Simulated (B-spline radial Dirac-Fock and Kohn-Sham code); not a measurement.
# Compton profile of Rf⁷⁶⁺

System: the Rf⁷⁶⁺ ion in the configuration 1s2 2s2 2p6 3s2 3p6 3d10 (predicted ground configuration).

Model: the impulse approximation on relativistic Hartree-Fock (Dirac-Fock) wave functions, averaged over the configuration. Program: an atomic code on a B-spline grid. pz is in atomic units of momentum; subshell profiles are per electron, for a selection of subshells; open shells are spread over both j values by their weights.

| pz | J total | J 1s1/2 | J 2s1/2 | J 3s1/2 | J 3d5/2 |
| --- | --- | --- | --- | --- | --- |
| 0 | 0.6057 | 0.00602 | 0.0219 | 0.0468 | 0.0208 |
| 1.2 | 0.6041 | 0.00602 | 0.0218 | 0.0461 | 0.0208 |
| 1.4 | 0.6035 | 0.00602 | 0.0218 | 0.0458 | 0.0208 |
| 1.6 | 0.6029 | 0.00602 | 0.0218 | 0.0455 | 0.0208 |
| 1.8 | 0.6021 | 0.00602 | 0.0217 | 0.0452 | 0.0208 |
| 2 | 0.6013 | 0.00602 | 0.0217 | 0.0448 | 0.0208 |
| 2.5 | 0.5988 | 0.00602 | 0.0216 | 0.0437 | 0.0208 |
| 3 | 0.5957 | 0.00601 | 0.0215 | 0.0425 | 0.0208 |
| 4 | 0.5878 | 0.00600 | 0.0212 | 0.0394 | 0.0208 |
| 5 | 0.5776 | 0.00599 | 0.0208 | 0.0358 | 0.0208 |
| 7 | 0.5502 | 0.00597 | 0.0198 | 0.0278 | 0.0207 |
| 10 | 0.4933 | 0.00591 | 0.0179 | 0.0166 | 0.0202 |
| 15 | 0.3761 | 0.00577 | 0.0140 | 0.00604 | 0.0174 |
| 20 | 0.2667 | 0.00559 | 0.0100 | 0.00380 | 0.0127 |
| 30 | 0.1305 | 0.00511 | 0.00417 | 0.00317 | 0.00468 |
| 40 | 0.06885 | 0.00454 | 0.00150 | 0.00140 | 0.00141 |
| 60 | 0.02453 | 0.00336 | 0.000512 | 0.000164 | 0.000136 |
| 100 | 0.006443 | 0.00163 | 0.000402 | 0.000102 | 3.25e-06 |

J(0) = 0.6057. The 3d5/2 subshell gives the largest part, 21 %.

Mean momentum ⟨p⟩ by subshell (a.u.): 1s1/2 145, 2s1/2 51.3, 2p1/2 65.7, 2p3/2 48.0, 3s1/2 25.3, 3p1/2 29.9, 3p3/2 24.9, 3d3/2 29.6, 3d5/2 28.2.

Values without a named source are computed, but for edge energies of neutral atoms, which are taken from tables.
